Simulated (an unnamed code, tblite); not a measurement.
Cost and result up the ladder for Cu(IH)(NCS) (C4H4CuN3S) (13 atoms). Charge 0, multiplicity 1. Geometry: PBE-D4/def2-SVP.

```tsv
atom	x (Å)	y (Å)	z (Å)
Cu1	1.353	-0.268	-0.763
C2	-0.245	0.051	0.137
N3	-0.700	-0.510	1.300
C4	-1.944	-0.030	1.679
C5	-2.306	0.879	0.717
N6	-1.263	0.904	-0.195
H7	-0.160	-1.206	1.815
H8	-2.465	-0.364	2.581
H9	-3.204	1.494	0.616
H10	-1.232	1.486	-1.032
N11	2.907	-0.580	-1.639
C12	3.939	-0.788	-2.220
S13	5.320	-1.066	-2.998
```

The unnamed code on 4 threads of AMD EPYC 9B45 on a shared host; xTB runs through tblite. Times are rough, summed over both states, and most runs start from the orbitals of an earlier one. PBE0-D4/def2-TZVP serves as the yardstick here, not as an exact answer. The other state is a triplet.

The xTB rows come from tblite.

xTB has no spin-polarisation term.

```csv
level,functions,vertical triplet (eV),difference from PBE0-D4/def2-TZVP (eV)
GFN1-xTB,54,3.05,-0.95
r2SCAN-D4/def2-TZVP,323,3.60,-0.41
PBE-D4/def2-TZVP (with forces),323,3.51,-0.50
GFN2-xTB,50,3.10,-0.90
PBE0-D4/def2-TZVP,323,4.01,0.00
```

(1) Estimate how long each takes.

## Answers

(1) PBE-D4/def2-TZVP (with forces) 7.7 s; r2SCAN-D4/def2-TZVP 12 s; PBE0-D4/def2-TZVP 20 s. On shared hardware such times vary by a factor of up to 3.
